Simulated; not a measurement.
Geometry optimisation, DFT PBE-D3(BJ), scalar-relativistic, plane waves, PAW.

The input (input.yaml):

```yaml
crystal:
  lattice:
    - [8.004449, 0.0, 0.0]
    - [4.002224, 6.932056, 0.0]
    - [0.0, 0.0, 20.174753]
  atoms:
    - { symbol: H, position: [0.1666667, 0.1666667, 0.0495669] }
    - { symbol: H, position: [0.6666667, 0.1666667, 0.0495669] }
    - { symbol: H, position: [0.1666667, 0.6666667, 0.0495669] }
    - { symbol: H, position: [0.6666667, 0.6666667, 0.0495669] }
    - { symbol: Ge, position: [0.1666667, 0.1666667, 0.1263956] }
    - { symbol: Ge, position: [0.6666667, 0.1666667, 0.1263956] }
    - { symbol: Ge, position: [0.1666667, 0.6666667, 0.1263956] }
    - { symbol: Ge, position: [0.6666667, 0.6666667, 0.1263956] }
    - { symbol: Ge, position: [-0.1666667, 0.3333333, 0.1668893] }
    - { symbol: Ge, position: [0.3333333, 0.3333333, 0.1668893] }
    - { symbol: Ge, position: [-0.1666667, 0.8333333, 0.1668893] }
    - { symbol: Ge, position: [0.3333333, 0.8333333, 0.1668893] }
    - { symbol: Ge, position: [-0.1666667, 0.3333333, 0.2883704] }
    - { symbol: Ge, position: [0.3333333, 0.3333333, 0.2883704] }
    - { symbol: Ge, position: [-0.1666667, 0.8333333, 0.2883704] }
    - { symbol: Ge, position: [0.3333333, 0.8333333, 0.2883704] }
    - { symbol: Ge, position: [0.0, 0.0, 0.3288642] }
    - { symbol: Ge, position: [0.5, 0.0, 0.3288642] }
    - { symbol: Ge, position: [0.0, 0.5, 0.3288642] }
    - { symbol: Ge, position: [0.5, 0.5, 0.3288642] }
    - { symbol: H, position: [0.0, 0.5, 0.4051972] }
    - { symbol: H, position: [0.5, 0.5, 0.4051972] }
    - { symbol: B, position: [0.1541547, 0.8380376, 0.4731038] }
    - { symbol: Cl, position: [0.1253597, 0.6364912, 0.4860408] }
    - { symbol: Cl, position: [0.3844899, 0.8092464, 0.4860408] }
    - { symbol: Cl, position: [-0.0473854, 1.0683754, 0.4860408] }
basis:
  ecutwfc: 420.0
kpoints:
  mp_grid: { grid: [2, 2, 1] }
hamiltonian:
  xc: pbe
  dispersion: d3bj
  pseudopotentials: { kind: paw, paw: { folder: soft_1 } }
scf:
  occupations: { method: fermi_dirac, width: 0.05 }
  lower_state_search: "off"
relax:
  f_tol: 0.03
  max_steps: 60
  adjacent_minimum: "off"
  constraints: [{ sites: [0, 1, 2, 3, 4, 5, 6, 7] }]
```

Command:

```bash
$ dft run input.yaml --threads 4 --pin off --max-ram 10240MiB --backend cpu --events-out ev --progress --plain --runs-dir out
```

Problem. Where does it end, and by what steps?

Solution. The run converged. Limits of this set-up: coarse k mesh, thin slab, slab without dipole correction, a typed lattice constant that wasn't relaxed here. After 27 steps the energy has fallen by 2.073 eV; Cl25 moved furthest, 2.40 Å. Parted: B23–Cl25 (1.76 → 3.99 Å). Joined: Ge17–B23 (3.17 → 2.06 Å), Ge18–Cl25 (3.83 → 2.22 Å).

```csv
step,energy less start (eV),largest force component (eV/Å),accepted
0,0.0000,0.821,yes
1,-0.1968,0.625,yes
2,-0.3158,0.576,yes
3,-0.4699,0.799,yes
4,-0.5531,0.538,yes
5,-0.6121,0.273,yes
6,-0.6589,0.345,yes
7,-0.7250,0.336,yes
8,-0.8124,0.541,yes
9,-0.9708,0.792,yes
10,-1.1328,0.311,yes
11,-1.1965,0.173,yes
12,-1.2407,0.211,yes
13,-1.3247,0.221,yes
14,-1.4022,0.224,yes
15,-1.4395,0.225,yes
16,-1.4825,0.275,yes
17,-1.5363,0.509,yes
18,-1.5770,0.480,yes
19,-1.6354,0.549,yes
20,-1.7339,0.465,yes
21,-1.7916,0.451,yes
22,-1.8779,0.366,yes
23,-1.9837,0.413,yes
24,-2.0503,0.291,yes
25,-2.0697,0.043,yes
26,-2.0713,0.036,yes
27,-2.0727,0.008,yes
```

```xyz
26
Lattice="8.0044 0.0000 0.0000 4.0022 6.9321 0.0000 0.0000 0.0000 20.1748" Properties=species:S:1:pos:R:3
H 2.001 1.155 1.000
H 6.003 1.155 1.000
H 4.002 4.621 1.000
H 8.004 4.621 1.000
Ge 2.001 1.155 2.550
Ge 6.003 1.155 2.550
Ge 4.002 4.621 2.550
Ge 8.004 4.621 2.550
Ge 0.001 2.311 3.345
Ge 4.002 2.312 3.344
Ge 2.005 5.777 3.343
Ge 6.000 5.777 3.342
Ge 0.002 2.313 5.787
Ge 4.004 2.339 5.792
Ge 2.034 5.759 5.791
Ge 5.972 5.758 5.791
Ge 0.001 0.026 6.647
Ge 4.003 -0.003 6.493
Ge 1.995 3.460 6.606
Ge 6.014 3.459 6.607
H 1.994 3.461 8.150
H 6.015 3.459 8.150
B 4.011 6.895 8.706
Cl 4.009 5.351 9.525
Cl 8.004 6.925 8.714
Cl 4.021 8.374 9.636
```

Whether the end is a true minimum wasn't checked by a vibrational analysis.

The run took 2.8 min on 4 threads of Intel(R) Xeon(R) CPU @ 2.60GHz (Ice Lake), on a shared host, peak memory 3.2 GiB.
